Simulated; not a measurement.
`C=C[CH2][AlH][Cl]` + `N[SiH3]` → `[SiH3][NH][AlH][Cl]` + propene  (ligand exchange at the Al–C bond)

Computed with an electronic-structure code on PBE0-D4/def2-TZVP structures; ΔE is electronic, products minus reactants. CCSD(T)/CBS is the MP2 limit (def2-TZVPP, def2-QZVPP) plus CCSD(T) − MP2 in def2-TZVPP, frozen cores. This one scheme is used for every species. One conformer a species, not always the lowest.

`C=C[CH2][AlH][Cl]`:

Cartesian coordinates in Å:
```
C -0.740 1.151 0.439
C 0.419 0.856 -0.197
C 0.614 -0.265 -1.120
Al 0.115 -1.238 0.537
Cl -1.753 -2.226 0.473
H -0.767 1.891 1.228
H -1.691 0.736 0.117
H 1.322 1.336 0.180
H 1.596 -0.325 -1.575
H -0.195 -0.423 -1.833
H 1.081 -1.492 1.750
```

`N[SiH3]`:

Z-matrix (Å, degrees):
```
Si
N 1 1.720
H 1 1.486 2 107.9
H 1 1.494 2 116.0 3 -120.3
H 1 1.486 2 107.9 3 119.4
H 2 1.007 1 119.6 3 -168.6
H 2 1.007 1 119.6 3 49.2
```

`[SiH3][NH][AlH][Cl]`:

Z-matrix (Å, degrees):
```
Si
N 1 1.731
H 1 1.489 2 111.4
H 1 1.489 2 111.5 3 119.8
H 1 1.482 2 107.9 3 -120.1
Al 2 1.771 1 132.0 3 120.2
H 2 1.013 1 113.8 3 -59.8
Cl 6 2.093 2 118.8 1 -0.0
H 6 1.570 2 120.8 1 -180.0
```

`C=CC`:

Cartesian coordinates in Å:
```
C -0.019 -1.382 -0.090
C 0.515 -0.170 -0.045
C -0.253 1.100 0.090
H -1.093 -1.530 -0.029
H 0.595 -2.270 -0.189
H 1.597 -0.072 -0.111
H 0.050 1.648 0.987
H -0.065 1.764 -0.760
H -1.327 0.913 0.148
```

```
              species  MP2/def2-TZVPP energy (Eh)
  `C=C[CH2][AlH][Cl]`                  -819.39532
            `N[SiH3]`                  -346.70257
`[SiH3][NH][AlH][Cl]`                 -1048.50897
               `C=CC`                  -117.62761
```

Q: Work out ΔE.

A: ΔE = (-1048.50897) + (-117.62761) − (-819.39532) − (-346.70257) = -0.03869 Eh = -101.6 kJ/mol. CCSD(T)/CBS gives -104.7 kJ/mol.

Largest T1 diagnostic among the species: 0.011.

In def2-TZVPP, CCSD(T) changes the Hartree–Fock value by +22.6 kJ/mol (the triples alone add +4.5 kJ/mol) and MP2 changes it by +27.4 kJ/mol. Leaving LDA and LC-ωPBE aside and taking each functional with its dispersion term where it has one, the values, not all of them listed here, spread over 25.8 kJ/mol, from BHLYP-D4 to PBE-D4. LDA lies +11.3 kJ/mol from PBE without D4.

Wall-clock times of runs on species here (7 to 11 atoms): PBE-D4/def2-TZVPP single point (4 runs), 0.65 to 4.1 s each on 2 to 4 threads; BHLYP-D4/def2-TZVPP single point (4 runs), 0.7 to 6 s each on 2 to 4 threads; LC-wPBE/def2-TZVPP single point (3 runs), 0.7 to 4.8 s each on 2 to 4 threads; PBE0-D4/def2-TZVP relaxation (4 runs), 4 to 67 s each on 2 to 4 threads; CCSD(T)/def2-QZVPP single point, 49 s on 4 threads; PBE0-D4/def2-TZVP vibrational analysis (4 runs), 15 s to 3.2 min each on 2 to 4 threads. They ran on various AMD EPYC and Arm Neoverse processors (where recorded). Some hosts were shared, so the times are rough. The program was a development build.
